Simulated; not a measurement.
Reactions of CH6BNZn, SMILES `B[N](C)[ZnH]`.

Program: an electronic-structure code. Geometries: PBE0-D4/def2-TZVP. ΔE: electronic, gas phase. CCSD(T)/CBS is the MP2 limit (def2-TZVPP, def2-QZVPP) plus CCSD(T) − MP2 in def2-TZVPP, frozen cores. This one scheme is used for every species. Functionals use def2-TZVPP. Scalar relativity is left out up to krypton. One conformer a species, not always the lowest.

```json
{"reaction": "`B[N](C)[ZnH]` + `N=CO` → `O/C=[N]/[ZnH]` + `BNC`", "r2SCAN-D4 (kJ/mol)": "-11", "B2PLYP (kJ/mol)": "-14"}
{"reaction": "`B[N](C)[ZnH]` + `C[CH2][ZnH]` → `B[CH](C)[ZnH]` + `C[NH][ZnH]`", "r2SCAN-D4 (kJ/mol)": "101", "B2PLYP (kJ/mol)": "108"}
{"reaction": "`B[N](C)[ZnH]` + `CO[SiH3]` → `C[O][ZnH]` + `BN(C)[SiH3]`", "r2SCAN-D4 (kJ/mol)": "31", "B2PLYP (kJ/mol)": "31"}
{"reaction": "`B[N](C)[ZnH]` + `CCCO` → `BOCCC` + `C[NH][ZnH]`", "r2SCAN-D4 (kJ/mol)": "12", "B2PLYP (kJ/mol)": "8"}
{"reaction": "`B[N](C)[ZnH]` + `C#CCC` → `BCC#C` + `C[N](C)[ZnH]`", "r2SCAN-D4 (kJ/mol)": "190", "B2PLYP (kJ/mol)": "192"}
{"reaction": "`B[N](C)[ZnH]` + `CCNC(C)(C)C` → `BN(CC)C(C)(C)C` + `C[NH][ZnH]`", "r2SCAN-D4 (kJ/mol)": "14", "B2PLYP (kJ/mol)": "14"}
{"reaction": "`B[N](C)[ZnH]` + `N[SiH2]F` → `[F][ZnH]` + `BN(C)[SiH2]N`", "r2SCAN-D4 (kJ/mol)": "40", "B2PLYP (kJ/mol)": "43"}
```

Question: Give the CCSD(T)/CBS values in the same order. (Estimate.)

Answer: The calculation gave: -8, 103, 30, 12, 193, 10, 39 kJ/mol.

Largest T1 diagnostic: 0.018, for `[F][ZnH]`.

Wall-clock times of runs on species here (3 to 24 atoms): PBE0-D4/def2-TZVPP single point (20 runs), 0.81 to 4.9 s each on 2 to 4 threads, plus one NVIDIA H100 GPU for 2 of the runs; CCSD(T)/def2-QZVPP single point, 9.2 min on 2 threads. They ran on various AMD EPYC, Arm Neoverse and Intel Xeon processors (where recorded). Some hosts and some GPUs were shared with other jobs. The program was a development build.
